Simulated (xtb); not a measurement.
xtb input (GFN2-xTB):

```bash
xtb mol.xyz --gfn 2 --sp --chrg 0 --uhf 0
```
mol.xyz:
```
1

Cd     0.00000000     0.00000000     0.00000000
```

Output:

```
-----------------------------------------------------------
     |                   =====================                   |
     |                           x T B                           |
     |                   =====================                   |
     |                         S. Grimme                         |
     |          Mulliken Center for Theoretical Chemistry        |
     |                    University of Bonn                     |
      -----------------------------------------------------------

   xtb is free software: you can redistribute it and/or modify it under
   the terms of the GNU Lesser General Public License as published by
   the Free Software Foundation, either version 3 of the License, or
   (at your option) any later version.

   xtb is distributed in the hope that it will be useful,
   but WITHOUT ANY WARRANTY; without even the implied warranty of
   MERCHANTABILITY or FITNESS FOR A PARTICULAR PURPOSE.  See the
   GNU Lesser General Public License for more details.

   Cite this work as:
   * C. Bannwarth, E. Caldeweyher, S. Ehlert, A. Hansen, P. Pracht,
     J. Seibert, S. Spicher, S. Grimme, WIREs Comput. Mol. Sci., 2020, 11,
     e01493. DOI: 10.1002/wcms.1493

   for GFN2-xTB:
   * C. Bannwarth, S. Ehlert and S. Grimme., J. Chem. Theory Comput., 2019,
     15, 1652-1671. DOI: 10.1021/acs.jctc.8b01176
   for GFN1-xTB:
   * S. Grimme, C. Bannwarth, P. Shushkov, J. Chem. Theory Comput., 2017,
     13, 1989-2009. DOI: 10.1021/acs.jctc.7b00118
   for GFN0-xTB:
   * P. Pracht, E. Caldeweyher, S. Ehlert, S. Grimme, ChemRxiv, 2019, preprint.
     DOI: 10.26434/chemrxiv.8326202.v1
   for GFN-FF:
   * S. Spicher and S. Grimme, Angew. Chem. Int. Ed., 2020, 59, 15665-15673.
     DOI: 10.1002/anie.202004239

   for ALPB and GBSA implicit solvation:
   * S. Ehlert, M. Stahn, S. Spicher, S. Grimme, J. Chem. Theory Comput.,
     2021, 17, 4250-4261. DOI: 10.1021/acs.jctc.1c00471

   for ddCOSMO and CPCM-X implicit solvation:
   * M. Stahn, S. Ehlert, S. Grimme, J. Phys. Chem. A,
     2023, XX, XXXX-XXXX. DOI: 10.1021/acs.jpca.3c04382

   for DFT-D4:
   * E. Caldeweyher, C. Bannwarth and S. Grimme, J. Chem. Phys., 2017,
     147, 034112. DOI: 10.1063/1.4993215
   * E. Caldeweyher, S. Ehlert, A. Hansen, H. Neugebauer, S. Spicher,
     C. Bannwarth and S. Grimme, J. Chem. Phys., 2019, 150, 154122.
     DOI: 10.1063/1.5090222
   * E. Caldeweyher, J.-M. Mewes, S. Ehlert and S. Grimme, Phys. Chem. Chem. Phys.
     2020, 22, 8499-8512. DOI: 10.1039/D0CP00502A

   for sTDA-xTB:
   * S. Grimme and C. Bannwarth, J. Chem. Phys., 2016, 145, 054103.
     DOI: 10.1063/1.4959605

   in the mass-spec context:
   * V. Asgeirsson, C. Bauer and S. Grimme, Chem. Sci., 2017, 8, 4879.
     DOI: 10.1039/c7sc00601b
   * J. Koopman and S. Grimme, ACS Omega 2019, 4, 12, 15120-15133.
     DOI: 10.1021/acsomega.9b02011

   for metadynamics refer to:
   * S. Grimme, J. Chem. Theory Comput., 2019, 155, 2847-2862
     DOI: 10.1021/acs.jctc.9b00143

   for SPH calculations refer to:
   * S. Spicher and S. Grimme, J. Chem. Theory Comput., 2021, 17, 1701-1714
     DOI: 10.1021/acs.jctc.0c01306

   for ONIOM refer to:
   * C. Plett, A. Katbashev, S. Ehlert, S. Grimme, M. Bursch,
     Phys. Chem. Chem. Phys., 2023, 25, 17860-17868. DOI: 10.1039/D3CP02178E

   for DIPRO refer to:
   * J. Kohn, N. Gildemeister, S. Grimme, D. Fazzi, A. Hansen,
     J. Chem. Phys., 2023, just accepted.

   for PTB refer to:
   * S. Grimme, M. Mueller, A. Hansen, J. Chem. Phys., 2023, 158, 124111.
     DOI: 10.1063/5.0137838

   with help from (in alphabetical order)
   P. Atkinson, C. Bannwarth, F. Bohle, G. Brandenburg, E. Caldeweyher
   M. Checinski, S. Dohm, S. Ehlert, S. Ehrlich, I. Gerasimov, C. Hölzer
   A. Katbashev, J. Kohn, J. Koopman, C. Lavigne, S. Lehtola, F. März, M. Müller,
   F. Musil, H. Neugebauer, J. Pisarek, C. Plett, P. Pracht, F. Pultar,
   J. Seibert, P. Shushkov, S. Spicher, M. Stahn, M. Steiner, T. Strunk,
   J. Stückrath, T. Rose, and J. Unsleber

   ID    Z sym.   atoms
    1   48 Cd     1

           -------------------------------------------------
          |                Calculation Setup                |
           -------------------------------------------------

           -------------------------------------------------
          |                 G F N 2 - x T B                 |
           -------------------------------------------------

        Reference                      10.1021/acs.jctc.8b01176
      * Hamiltonian:
        H0-scaling (s, p, d)           1.850000    2.230000    2.230000
        zeta-weighting                 0.500000
      * Dispersion:
        s8                             2.700000
        a1                             0.520000
        a2                             5.000000
        s9                             5.000000
      * Repulsion:
        kExp                           1.500000    1.000000
        rExp                           1.000000
      * Coulomb:
        alpha                          2.000000
        third order                    shell-resolved
        anisotropic                    true
        a3                             3.000000
        a5                             4.000000
        cn-shift                       1.200000
        cn-exp                         4.000000
        max-rad                        5.000000

          ...................................................
          :                      SETUP                      :
          :.................................................:
          :  # basis functions                   4          :
          :  # atomic orbitals                   4          :
          :  # shells                            2          :
          :  # electrons                         2          :
          :  max. iterations                   250          :
          :  Hamiltonian                  GFN2-xTB          :
          :  restarted?                      false          :
          :  GBSA solvation                  false          :
          :  PC potential                    false          :
          :  electronic temp.          300.0000000     K    :
          :  accuracy                    1.0000000          :
          :  -> integral cutoff          0.2500000E+02      :
          :  -> integral neglect         0.1000000E-07      :
          :  -> SCF convergence          0.1000000E-05 Eh   :
          :  -> wf. convergence          0.1000000E-03 e    :
          :  Broyden damping             0.4000000          :
          :  net charge                          0          :
          :  unpaired electrons                  0          :
          ...................................................

 iter      E             dE          RMSdq      gap      omega  full diag
   1     -0.5330373 -0.533037E+00  0.000E+00    6.51       6.5  T
   2     -0.5330373  0.000000E+00  0.000E+00    6.51       6.5  T
   3     -0.5330373  0.000000E+00  0.000E+00    6.51       6.5  T

   *** convergence criteria satisfied after 3 iterations ***

         #    Occupation            Energy/Eh            Energy/eV
      -------------------------------------------------------------
         1        2.0000           -0.2665186              -7.2523 (HOMO)
         2                         -0.0273733              -0.7449 (LUMO)
         3                         -0.0273733              -0.7449
         4                         -0.0273733              -0.7449
      -------------------------------------------------------------
                  HL-Gap            0.2391453 Eh            6.5075 eV
             Fermi-level           -0.1469460 Eh           -3.9986 eV

 SCC (total)                   0 d,  0 h,  0 min,  0.000 sec
 SCC setup                      ...        0 min,  0.000 sec ( 11.117%)
 Dispersion                     ...        0 min,  0.000 sec (  2.784%)
 classical contributions        ...        0 min,  0.000 sec (  0.831%)
 integral evaluation            ...        0 min,  0.000 sec (  8.431%)
 iterations                     ...        0 min,  0.000 sec ( 62.983%)
 molecular gradient             ...        0 min,  0.000 sec (  8.042%)
 printout                       ...        0 min,  0.000 sec (  5.066%)

         :::::::::::::::::::::::::::::::::::::::::::::::::::::
         ::                     SUMMARY                     ::
         :::::::::::::::::::::::::::::::::::::::::::::::::::::
         :: total energy              -0.533037255301 Eh    ::
         :: gradient norm              0.000000000000 Eh/a0 ::
         :: HOMO-LUMO gap              6.507476000000 eV    ::
         ::.................................................::
         :: SCC energy                -0.533037255301 Eh    ::
         :: -> isotropic ES            0.000000000000 Eh    ::
         :: -> anisotropic ES          0.000000000000 Eh    ::
         :: -> anisotropic XC          0.000000000000 Eh    ::
         :: -> dispersion              0.000000000000 Eh    ::
         :: repulsion energy           0.000000000000 Eh    ::
         :: add. restraining           0.000000000000 Eh    ::
         :: total charge               0.000000000000 e     ::
         :::::::::::::::::::::::::::::::::::::::::::::::::::::

           -------------------------------------------------
          |                Property Printout                |
           -------------------------------------------------

    * Orbital Energies and Occupations

         #    Occupation            Energy/Eh            Energy/eV
      -------------------------------------------------------------
         1        2.0000           -0.2665186              -7.2523 (HOMO)
         2                         -0.0273733              -0.7449 (LUMO)
         3                         -0.0273733              -0.7449
         4                         -0.0273733              -0.7449
      -------------------------------------------------------------
                  HL-Gap            0.2391453 Eh            6.5075 eV
             Fermi-level           -0.1469460 Eh           -3.9986 eV

     #   Z          covCN         q      C6AA      α(0)
     1  48 Cd       0.000     0.000   476.225    51.243

 Mol. C6AA /au·bohr⁶  :        476.225047
 Mol. C8AA /au·bohr⁸  :      44529.310049
 Mol. α(0) /au        :         51.243030

Wiberg/Mayer (AO) data.
largest (>0.10) Wiberg bond orders for each atom

 ---------------------------------------------------------------------------
     #   Z sym  total        # sym  WBO       # sym  WBO       # sym  WBO
 ---------------------------------------------------------------------------
     1  48 Cd   0.000
 ---------------------------------------------------------------------------

molecular dipole:
                 x           y           z       tot (Debye)
 q only:        0.000       0.000       0.000
   full:        0.000       0.000       0.000       0.000
molecular quadrupole (traceless):
                xx          xy          yy          xz          yz          zz
 q only:        0.000       0.000       0.000       0.000       0.000       0.000
  q+dip:        0.000       0.000       0.000       0.000       0.000       0.000
   full:        0.000       0.000       0.000       0.000       0.000       0.000

           -------------------------------------------------
          | TOTAL ENERGY               -0.533037255301 Eh   |
          | GRADIENT NORM               0.000000000000 Eh/α |
          | HOMO-LUMO GAP               6.507476000000 eV   |
           -------------------------------------------------

------------------------------------------------------------------------
------------------------------------------------------------------------
 total:
Note: The following floating-point exceptions are signalling: IEEE_DENORMAL
normal termination of xtb
 SCF:
```
